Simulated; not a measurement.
Input (B3LYP-D3(BJ)/def2-TZVP):

Input:
```yaml
crystal:
  periodic: [false, false, false]
  atoms:
    - {symbol: Mg, position_ang: [0.76862717, 0.74646260, 1.00834911]}
    - {symbol: Cl, position_ang: [0.69058726, -0.01949835, -1.26968230]}
    - {symbol: Cl, position_ang: [-1.23314762, -0.50741643, 0.55790645]}
basis:
  gaussian:
    orbitals: def2-TZVP
hamiltonian:
  xc: b3lyp
  dispersion: d3bj
magnetization: {spin_polarized: true, initial_magnetization: 2}
phonons: {temperatures: {t_min: 298.15, t_max: 298.15, t_step: 100}}
```

Output:

```
WARN dft: RAYON_NUM_THREADS=1 ignored (pool sized by the plan → 1); use --threads N
Functional definition: B3LYP
integrals: 0.04 GiB planned
814 factors; their error is unknown
mean field: 0.49 GiB planned
mean field evaluation 1: about -30491.6686 eV, gradient 1.0e1 eV
mean field evaluation 2: about -30491.8266 eV, gradient 1.1e1 eV
mean field evaluation 4: about -30492.3610 eV, gradient 4.0e-1 eV
mean field evaluation 8: about -30492.4365 eV, gradient 5.5e-2 eV
mean field evaluation 16: about -30492.4365 eV, gradient 2.3e-5 eV
mean field -30492.43650531 eV, -1120.5763730545 hartree, gradient 2.0e-5 eV, S^2 2.004176; 1 other end points of the search recorded, 0 dependent functions left out
the calculation of the forces begins
reference -30492.43672497 eV, -1120.5763811269 hartree; 24, 22 occupied and 82, 84 virtual orbitals, 814 factors
these checks for a lower state are left out or cut short: stability, starts, cluster_reference, orbital_swaps, neighbouring_geometries, increment
integrals: 0.04 GiB planned
814 factors; their error is unknown
mean field: 0.49 GiB planned
mean field -30492.43650243 eV, -1120.5763729486 hartree, gradient 2.3e-6 eV, S^2 2.004177; 0 other end points of the search recorded, 0 dependent functions left out
the calculation of the forces begins
reference -30492.43672212 eV, -1120.5763810220 hartree; 24, 22 occupied and 82, 84 virtual orbitals, 814 factors
these checks for a lower state are left out or cut short: stability, starts, cluster_reference, orbital_swaps, neighbouring_geometries, increment
integrals: 0.04 GiB planned
814 factors; their error is unknown
mean field: 0.49 GiB planned
mean field evaluation 32: about -30492.4365 eV, gradient 2.4e-6 eV
mean field -30492.43648856 eV, -1120.5763724387 hartree, gradient 1.8e-6 eV, S^2 2.004175; 0 other end points of the search recorded, 0 dependent functions left out
the calculation of the forces begins
reference -30492.43670819 eV, -1120.5763805100 hartree; 24, 22 occupied and 82, 84 virtual orbitals, 814 factors
these checks for a lower state are left out or cut short: stability, starts, cluster_reference, orbital_swaps, neighbouring_geometries, increment
integrals: 0.04 GiB planned
814 factors; their error is unknown
mean field: 0.49 GiB planned
mean field -30492.43652149 eV, -1120.5763736490 hartree, gradient 1.8e-6 eV, S^2 2.004179; 0 other end points of the search recorded, 0 dependent functions left out
the calculation of the forces begins
reference -30492.43674117 eV, -1120.5763817219 hartree; 24, 22 occupied and 82, 84 virtual orbitals, 814 factors
these checks for a lower state are left out or cut short: stability, starts, cluster_reference, orbital_swaps, neighbouring_geometries, increment
integrals: 0.04 GiB planned
814 factors; their error is unknown
mean field: 0.49 GiB planned
mean field -30492.43647786 eV, -1120.5763720455 hartree, gradient 1.8e-6 eV, S^2 2.004173; 0 other end points of the search recorded, 0 dependent functions left out
the calculation of the forces begins
reference -30492.43669750 eV, -1120.5763801173 hartree; 24, 22 occupied and 82, 84 virtual orbitals, 814 factors
these checks for a lower state are left out or cut short: stability, starts, cluster_reference, orbital_swaps, neighbouring_geometries, increment
integrals: 0.04 GiB planned
814 factors; their error is unknown
mean field: 0.49 GiB planned
mean field -30492.43651782 eV, -1120.5763735141 hartree, gradient 1.1e-6 eV, S^2 2.004179; 0 other end points of the search recorded, 0 dependent functions left out
the calculation of the forces begins
reference -30492.43673751 eV, -1120.5763815877 hartree; 24, 22 occupied and 82, 84 virtual orbitals, 814 factors
these checks for a lower state are left out or cut short: stability, starts, cluster_reference, orbital_swaps, neighbouring_geometries, increment
integrals: 0.04 GiB planned
814 factors; their error is unknown
mean field: 0.49 GiB planned
mean field -30492.43647540 eV, -1120.5763719551 hartree, gradient 1.3e-6 eV, S^2 2.004173; 0 other end points of the search recorded, 0 dependent functions left out
the calculation of the forces begins
reference -30492.43669502 eV, -1120.5763800262 hartree; 24, 22 occupied and 82, 84 virtual orbitals, 814 factors
Total energy: -30492.59662363 eV, -1120.5822572941 hartree
Atom 0 at     0.768627     0.746463     1.008349 Å, force    -0.000014    -0.000014    -0.000018 eV/Å
Atom 1 at     0.690587    -0.019498    -1.269682 Å, force     0.000332     0.000089    -0.000299 eV/Å
Atom 2 at    -1.233148    -0.507416     0.557906 Å, force    -0.000318    -0.000075     0.000318 eV/Å
Dipole moment:     0.235458     0.228668     0.308893 e Å
Vibrations: 206.59 232.70 350.33 cm⁻¹, zero-point energy 0.048950 eV
```
